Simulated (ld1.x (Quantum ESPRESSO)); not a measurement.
**polonium: TM pseudisation with PBEsol, scalar-relativistic reference atom.**

ld1.x (Quantum ESPRESSO) 7.5 input, shortened:

```
&input
   title='Po', zed=84., rel=1, dft='PBESOL', iswitch=3,
   config='[Xe] 4f14 5d10 6s2 6p4'
 /
 &inputp
   pseudotype=2, tm=.true., lloc=2,
   nlcc=.false.
 /
3
6S  1  0   2.00   0.00  1.40  1.40  0.0
6P  2  1   4.00   0.00  1.75  1.75  0.0
5D  3  2  10.00   0.00  1.60  1.60  0.0
 &test
   configts(1)='5d10 6s2 6p4'
 /
```

All-electron outer shells of the reference configuration (PBEsol, scalar-relativistic, ld1.x):

```json
{"shell": "5s", "level (eV)": "-171.91", "outermost node (bohr)": "0.43", "outermost maximum (bohr)": "0.76"}
{"shell": "5p", "level (eV)": "-106.14", "outermost node (bohr)": "0.47", "outermost maximum (bohr)": "0.83"}
{"shell": "5d", "level (eV)": "-33.20", "outermost node (bohr)": "0.50", "outermost maximum (bohr)": "0.99"}
{"shell": "6s", "level (eV)": "-16.97", "outermost node (bohr)": "0.96", "outermost maximum (bohr)": "1.79"}
{"shell": "6p", "level (eV)": "-5.65", "outermost node (bohr)": "1.11", "outermost maximum (bohr)": "2.30"}
```

Results:

| Quantity | Value |
| --- | --- |
| Cutoffs needed | 90 Ry and 180 Ry (the cutoffs (Ry, on a coarse ladder) from which the occupation-weighted sum of valence levels, in a spherical-Bessel basis at the reference potential, stays within 10 and 1 mRy of its value at 400 Ry) |
| Ghost test | ghost states, extra bound levels that the all-electron valence spectrum of the same l lacks: s at -87.4 eV, p at -25.9 eV; a true bound ghost makes a file unfit for plane-wave use (spherical-Bessel basis up to 400 Ry, 20 bohr box) |
| Largest excitation error | -341 meV (all-electron minus pseudo) for 5d9 6s2 6p4, out of 7 test configurations |

Generation and tests took about 4.5 s on one core of a shared server CPU.
